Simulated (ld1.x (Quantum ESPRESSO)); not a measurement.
# Pseudopotential generation for Lr (Z = 103): ultrasoft, LDA (PZ), scalar-relativistic.

```
Element                 : lawrencium (Lr)
Generator               : ld1.x (Quantum ESPRESSO) 7.5
Type                    : ultrasoft
Functional              : LDA (PZ)
Relativity              : scalar-relativistic
Frozen core             : [Xe] 4f14 5d10 6s2
Valence charge          : 23
Reference configuration : 5f14 6p6 6d0 7s2 7p0.5 (charge +0.5)
Partial waves           : 7s (bound): rcut 2.30, rcutus 3.15 bohr; 7s channel at 0.5 Ry: rcut 2.30, rcutus 3.15 bohr; 6p (bound): rcut 1.95, rcutus 2.20 bohr; 7p (bound): rcut 1.95, rcutus 2.20 bohr; 6d (bound, empty): rcut 2.20, rcutus 2.60 bohr; 6d channel at 0.55 Ry: rcut 2.20, rcutus 2.60 bohr; 5f (bound): rcut 1.00, rcutus 1.20 bohr; 5f channel at 3.9 Ry: rcut 1.00, rcutus 1.20 bohr
Local potential         : all-electron potential smoothed inside 2.35 bohr (lloc = -2)
Core correction         : a·sin(br)/r model core inside 0.55 bohr
Augmentation charge     : built from norm-conserving waves at rcut, not smoothed further
```

All-electron outer shells of the reference configuration (LDA (PZ), scalar-relativistic, ld1.x):

```csv
shell,level (eV),outermost node (bohr),outermost maximum (bohr)
5d,-163.13,0.36,0.64
6s,-76.54,0.62,1.07
6p,-35.16,0.72,1.32
5f,-17.01,0.35,0.76
7s,-9.18,1.40,2.76
6d,-5.63,0.86,2.02
7p,-3.96,1.83,4.07
```

Task: Does the generator finish with these settings?

Result: Yes, a potential is produced.

Task: Is the overlap operator S = 1 + Σ q|β⟩⟨β| positive definite (Bessel basis up to 400 Ry)?

Result: No: its lowest eigenvalue is -4.654, in the d channel, so the generalised eigenproblem breaks down once the basis is large enough.

Task: Tests: 5f14 6p6 6d0 7s2 7p1; 5f14 6p6 6d0 7s2 7p0; 5f14 6p6 6d0 7s1 7p0; 5f14 6p6 6d0 7s1 7p1; 5f13 6p6 6d0 7s2 7p1; 5f13 6p6 6d1 7s2 7p1; 5f14 6p6 6d0 7s0 7p0. Which has the largest error in its energy relative to the reference configuration, and how large is it?

Result: 5f13 6p6 6d0 7s2 7p1, with -997 meV (all-electron minus pseudo) on +19.97 eV.

A Bessel basis up to 400 Ry misses an occupied level by 0.46 Ry, so cutoffs and ghosts were not judged. Its overlap operator is not positive definite in a basis up to 400 Ry (lowest eigenvalue d -4.65), so the file is unfit for use: the generalised eigenproblem breaks down once the basis is large enough, and its test numbers describe a broken file. The potential misses its own reference levels by up to 0.5 eV.

Timing: the run behind this needed 3.9 s (wall time) on one thread (processor not recorded).
